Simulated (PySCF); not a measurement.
## [Ra(NH3)]2+ at several levels of theory

Computed with PySCF 2.14.0 (density fitting, no spin-orbit coupling) at the geometry relaxed with B3LYP:

```xyz
5
[Ra(NH3)]2+ (singlet)
Ra    0.0000    0.0000   -0.2128
N     0.0000    0.0000    2.6518
H     0.9314    0.0000    3.0926
H    -0.4657    0.8066    3.0926
H    -0.4657   -0.8066    3.0926
```

```
 level                                         basis    state  HOMO (eV)  gap (eV)  charge on Ra1 (e)  dipole about the centre of mass (D)  largest force component (eV/Å)
 B3LYP  Ra CRENBL with ECP78, N def2-SVP, H def2-SVP  singlet     -18.09      7.30               1.81                                 2.67                            0.01
revPBE                                      the same  singlet     -16.82      5.72               1.79                                 2.77                            0.38
  BLYP                                      the same  singlet     -16.71      5.47               1.78                                 2.80                            0.38
 wB97X                                      the same  singlet     -20.85     12.36               1.83                                 2.51                            0.11
  PBE0                                      the same  singlet     -18.39      7.98               1.81                                 2.66                            0.12
 B3LYP    Ra cc-pVDZ-X2C, N x2c-SVPall, H x2c-SVPall  singlet     -18.14      7.09               1.76                                 2.55                            0.11
```

Charges are Mulliken's, which hang on the basis. The relaxation used the grid (50, 194), these runs (75, 302) or, all-electron (x2c bases, spin-free X2C Hamiltonian), (99, 590).

Problem. What does B3LYP with Ra CRENBL with ECP78, N def2-TZVP, H def2-TZVP give here?

Solution. state singlet, HOMO (eV) -18.19, gap (eV) 7.38, charge on Ra1 (e) 1.88, dipole about the centre of mass (D) 2.62, largest force component (eV/Å) 0.59. Time: 2.9 s on 2 threads of Arm Neoverse V2, with other jobs on the host, from free ions and atoms.

In the first row's basis the gap widens with exact exchange: 5.5 to 5.7 eV for BLYP, revPBE (none); 7.3 to 8.0 eV for B3LYP, PBE0 (a fixed share); 12.4 eV for wB97X (rising or full at long range).
